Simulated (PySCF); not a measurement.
Estimate the missing entries of this data sheet.

Species: C8H7N.
Bonds: N1–C2 (triple), C2–C3, C3–C4 (double), C4–C5, C5–C6 (double), C6–C7, C7–C8, C8–C9, C3–C7, C7–C9. Hydrogens: H10 on C4; H11 on C5; H12 on C6; H13, H14 on C8; H15, H16 on C9.

```json
{"property": "point group", "level": "PBE0-D3(BJ)/def2-SVP", "value": "?"}
{"property": "rotational constants A, B, C", "level": "PBE0-D3(BJ)/def2-SVP", "value": "?"}
{"property": "dipole moment", "level": "CAM-B3LYP/def2-SVPD", "value": "?"}
{"property": "HOMO energy", "level": "CAM-B3LYP/def2-SVPD", "value": "?"}
{"property": "LUMO energy", "level": "CAM-B3LYP/def2-SVPD", "value": "?"}
{"property": "lowest singlet excitation", "level": "TDDFT CAM-B3LYP/def2-SVPD", "value": "?"}
{"property": "strongest line among the 6 lowest singlet transitions", "level": "TDDFT CAM-B3LYP/def2-SVPD", "value": "?"}
{"property": "static isotropic polarisability", "level": "CAM-B3LYP/def2-SVPD", "value": "95.1 au"}
{"property": "electronic spatial extent ⟨r²⟩ about the centre of nuclear charge", "level": "CAM-B3LYP/def2-SVPD", "value": "1057 bohr²"}
```

Electronic properties: PySCF, gas phase, density fitting. Isolated species at its PBE0-D3(BJ)/def2-SVP geometry, gas phase.

(1) Give the dipole moment.

(2) The rotational constants A, B, C?

(3) What is the strongest line among the 6 lowest singlet transitions?

(4) The point group?

(5) What is the lowest singlet excitation?

(6) The HOMO energy?

(7) What is the LUMO energy?

Answers

(1) 4.50 D.

(2) 2.477, 1.772, 1.122 GHz.

(3) S2 at 5.81 eV (214 nm, f = 0.187).

(4) Cs.

(5) 4.50 eV (275 nm, f = 0.167).

(6) -8.08 eV.

(7) -0.80 eV.

No computed singlet falls in the visible range (750 to 380 nm, 1.65 to 3.26 eV); S1 lies 1.24 eV above its blue end. The rotational constants make it an asymmetric top with κ = (2B − A − C)/(A − C) = -0.04, midway between the prolate (−1) and oblate (+1) limits. The largest Löwdin shares of the LUMO are 0.18 on C4, 0.16 on C6, 0.15 on C3 and 0.10 on C5. The principal polarisabilities are 63.8, 102.4 and 119.1 au; their mean is the isotropic value. A dipole of 4.50 D is allowed in Cs, and pure rotational transitions are dipole-allowed.

Wall times with 16 atoms in the input: PBE0-D3(BJ)/def2-SVP geometry optimisation, 55 s; TDDFT CAM-B3LYP/def2-SVPD, 90 s. They ran on one thread (processor not recorded). Each time covers all that its run computed.
